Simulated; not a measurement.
Ideal-gas functions of CHClFNO$_{2}$Si (`O=C1N[Si](F)(Cl)O1`) at 400 K and 1 bar, from a frequency run at PBE0-D4/def2-TZVP.

Molar mass 141.56 g/mol, point group C1 (symmetry number 1), electronic degeneracy 1, moments of inertia 137.691, 386.792, 445.928 u Å². Harmonic wavenumbers (cm⁻¹, unscaled): 92, 177, 237, 274, 318, 466, 489, 530, 699, 741, 787, 877, 951, 1051, 1178, 1252, 1947, 3707.

Use S(trans) = R[1.5 ln M + 2.5 ln T − 1.1517]; rotational temperatures θ = 24.2544 K / I; S(rot) = R[ln(√π/σ · √(T³/θAθBθC)) + 1.5]; for each mode x = 1.438777 ν̃/T, S = R[x/(eˣ − 1) − ln(1 − e⁻ˣ)] and H = RT x/(eˣ − 1); 1 cm⁻¹ = 0.0119627 kJ/mol; R = 8.31446 J/(mol·K).

Task: By hand: the entropy, in J/(mol·K).

Result: Translation 176.7. Rotation: θ = 0.1762, 0.0627, 0.0544 K, giving 122.8. Vibration, mode by mode: 17.55, 12.21, 9.89, 8.76, 7.64, 4.93, 4.61, 4.10, 2.54, 2.26, 1.98, 1.53, 1.24, 0.93, 0.64, 0.51, 0.06, 0.00, in all 81.4. Electronic 0.0. Sum 380.9 J/(mol·K).

Task: By hand: H − E and G − E in kJ/mol, counted from the electronic energy.

Result: Zero-point energy ½ × 15773 × 0.0119627 = 94.3; thermal vibration 18.2; translation, rotation and pV give 4 RT = 13.3. H − E = 125.8 kJ/mol, and G − E = 125.8 − 400 × 380.9/1000 = -26.6 kJ/mol.

Vibration gives 21 % of the entropy, 17.5 J/(mol·K) of it from the mode under 150 cm⁻¹: soft modes count most, and the harmonic formula is weakest for them. The sum counts one conformer and one mirror image; others add a mixing term.

Wall-clock times of runs on this molecule (8 atoms): PBE0-D4/def2-TZVP relaxation, 41 s; PBE0-D4/def2-TZVP vibrational analysis, 2.4 min. They ran on 4 threads of Arm Neoverse V2. The hosts were shared, so the times are rough. The program was a development build.
